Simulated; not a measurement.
# An elementary step

Start structure (C$_{2}$H$_{8}$NZn, doublet), relaxed at PBE0-D4/def2-TZVP:

```
12
angstrom
H 0.7124 0.7920 -0.7285
C 0.4198 -0.2630 -0.7453
Zn -0.7172 -0.6635 0.7793
C -1.8533 -1.0627 2.3032
N 2.0720 2.3127 -2.0816
H 1.3290 -0.8705 -0.7296
H -0.1001 -0.4588 -1.6873
H -1.6993 -2.0873 2.6524
H -2.9102 -0.9529 2.0458
H -1.6414 -0.3896 3.1383
H 2.8401 1.6333 -2.0360
H 1.5482 2.0102 -2.9108
```

The step: C₂H₆Zn ([CH3][Zn][CH3]) + NH₂ → C₂H₈NZn ([CH2][Zn]([CH3])[NH3]); bonds formed: H1–N5, Zn3–N5; bonds broken: H1–C2. Computed with an electronic-structure code (basis: def2-TZVPP and def2-QZVPP); correlated methods freeze the cores; orbitals are unrestricted. The 3s and 3p shells of Cu and Zn are frozen; filled d shells are correlated. Extrapolation: Hartree–Fock as exp(−7.88 √X), correlation as X^−2.97. Energies below are by CCSD(T) at an estimated basis limit (MP2 extrapolated from triple and quadruple zeta, plus CCSD(T) − MP2 in triple zeta).

Problem. What are the electronic barrier and the energy of the step, from the start structure to the end structure? (To be estimated.)

Solution. By the calculation: Barrier 0.442 eV; step energy -0.747 eV (downhill); reverse barrier, their difference, 1.190 eV. Barrier and step energy count from the start structure, the reverse barrier from the end structure.

The saddle point: One imaginary mode of 1439i cm⁻¹.
```tsv
pair	start (Å)	saddle (Å)	end (Å)
H1–N5	2.45	1.33	1.01
Zn3–N5	4.98	3.68	2.32
H1–C2	1.09	1.27	3.24
```

Zero-point energy (harmonic, PBE0-D4): ZPE is 2.467 eV at the start and 2.423 eV at the saddle, so the barrier goes from 0.442 to 0.398 eV.

T1 diagnostic: at most 0.017. ⟨S²⟩ of the unrestricted Hartree–Fock references: 0.76 to 0.79 (a pure state has 0.75).

Labels in which every atom is bracketed show which atoms are joined, not bond orders.

For scale, one of the runs: CCSD(T)/def2-TZVPP, 269 basis functions, launched by `dft run in.yaml --threads 4 --pin off --events-out ev --progress --plain --max-ram 66560MiB --backend cuda --devices 0, --max-vram 37GiB`. Time: 21 s of wall clock on 4 CPU threads of an AMD EPYC 7R13 and a share of one NVIDIA H100; the host was shared. Peak host memory: 0.88 GiB.
